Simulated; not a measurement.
Input:

```yaml
crystal:
  periodic: [false, false, false]
  atoms:
    - { symbol: B, position_ang: [-0.045307, -0.439117, 0.153112] }
    - { symbol: O, position_ang: [-0.026709, -0.672013, 1.479577] }
    - { symbol: H, position_ang: [-0.913369, -0.643783, 1.857774] }
    - { symbol: F, position_ang: [1.094016, -0.440587, -0.52737] }
    - { symbol: F, position_ang: [-1.180472, -0.212711, -0.515693] }
    - { symbol: H, position_ang: [0.035162, 2.534089, 0.626426] }
    - { symbol: H, position_ang: [0.248379, 2.154922, 1.251775] }
basis:
  gaussian: { orbitals: cc-pVDZ }
hamiltonian:
  xc: pbe0
  dispersion: d4
neb:
  order_check: false
  images: 7
  f_tol: 0.05
  max_iterations: 60
  final_atoms:
    - { symbol: B, position_ang: [0.12674605, 0.5511338, -0.05210045] }
    - { symbol: O, position_ang: [-0.2255339, 0.40341661, 1.68079485] }
    - { symbol: H, position_ang: [0.10740938, -0.48527576, 1.88783927] }
    - { symbol: F, position_ang: [0.80992799, -0.6254369, -0.22921331] }
    - { symbol: F, position_ang: [-1.1582729, 0.53099162, -0.53285127] }
    - { symbol: H, position_ang: [0.7445642, 1.58466675, -0.12495487] }
    - { symbol: H, position_ang: [-1.19314082, 0.32130388, 1.69608678] }
  initial_path:
    images:
      - { positions_ang: [[-0.045307, -0.439117, 0.153112], [-0.026709, -0.672013, 1.479577], [-0.913369, -0.643783, 1.857774], [1.094016, -0.440587, -0.52737], [-1.180472, -0.212711, -0.515693], [0.035162, 2.534089, 0.626426], [0.248379, 2.154922, 1.251775]] }
      - { positions_ang: [[-0.03405604, -0.33092543, 0.1156678], [-0.01904175, -0.50076807, 1.55048876], [-0.91094746, -0.54984351, 1.91973758], [1.10580877, -0.33279874, -0.56038695], [-1.17160171, -0.16397215, -0.55022185], [0.04198531, 2.25340535, 0.58418235], [0.19955288, 1.90570255, 1.26613331]] }
      - { positions_ang: [[-0.02280509, -0.22273387, 0.07822361], [-0.0113745, -0.32952315, 1.62140052], [-0.90852593, -0.45590403, 1.98170116], [1.11760155, -0.22501048, -0.5934039], [-1.16273141, -0.1152333, -0.5847507], [0.04880863, 1.97272171, 0.5419387], [0.15072676, 1.65648311, 1.28049161]] }
      - { positions_ang: [[-0.01155413, -0.1145423, 0.04077941], [-0.00370725, -0.15827822, 1.69231227], [-0.90610439, -0.36196454, 2.04366474], [1.12939432, -0.11722222, -0.62642085], [-1.15386112, -0.06649444, -0.61927955], [0.05563194, 1.69203806, 0.49969506], [0.10190063, 1.40726366, 1.29484992]] }
      - { positions_ang: [[-0.00030318, -0.00635073, 0.00333521], [0.00396, 0.01296671, 1.76322403], [-0.90368286, -0.26802506, 2.10562832], [1.1411871, -0.00943396, -0.6594378], [-1.14499083, -0.01775559, -0.65380839], [0.06245525, 1.41135442, 0.45745141], [0.05307451, 1.15804421, 1.30920822]] }
      - { positions_ang: [[0.03145913, 0.1330204, -0.0105237], [-0.05341348, 0.11057918, 1.74261674], [-0.6509098, -0.32233773, 2.05118106], [1.05837232, -0.16343469, -0.55188168], [-1.14831135, 0.11943121, -0.62356911], [0.23298249, 1.4546825, 0.31184984], [-0.25847932, 0.94885913, 1.40592786]] }
      - { positions_ang: [[0.06322144, 0.27239153, -0.02438262], [-0.11078695, 0.20819166, 1.72200944], [-0.39813674, -0.37665041, 1.9967338], [0.97555754, -0.31743543, -0.44432556], [-1.15163186, 0.25661801, -0.59332983], [0.40350973, 1.49801058, 0.16624827], [-0.57003315, 0.73967405, 1.5026475]] }
      - { positions_ang: [[0.09498374, 0.41176267, -0.03824153], [-0.16816043, 0.30580414, 1.70140215], [-0.14536368, -0.43096308, 1.94228654], [0.89274277, -0.47143617, -0.33676944], [-1.15495238, 0.39380482, -0.56309055], [0.57403696, 1.54133867, 0.0206467], [-0.88158699, 0.53048896, 1.59936714]] }
      - { positions_ang: [[0.12674605, 0.5511338, -0.05210045], [-0.2255339, 0.40341661, 1.68079485], [0.10740938, -0.48527576, 1.88783927], [0.80992799, -0.6254369, -0.22921331], [-1.1582729, 0.53099162, -0.53285127], [0.7445642, 1.58466675, -0.12495487], [-1.19314082, 0.32130388, 1.69608678]] }
```

Launched with:

```bash
$ dft run input.yaml --threads 1 --pin off --max-ram 2048MiB --backend cpu --events-out ev --progress --plain --runs-dir out
```

Hardware: 1 thread of Arm Neoverse V2, with other jobs on the host.

Roughly how long does this run take, and how much memory?

2.9 min, with a peak of 0.14 GiB, for 14 band iterations.
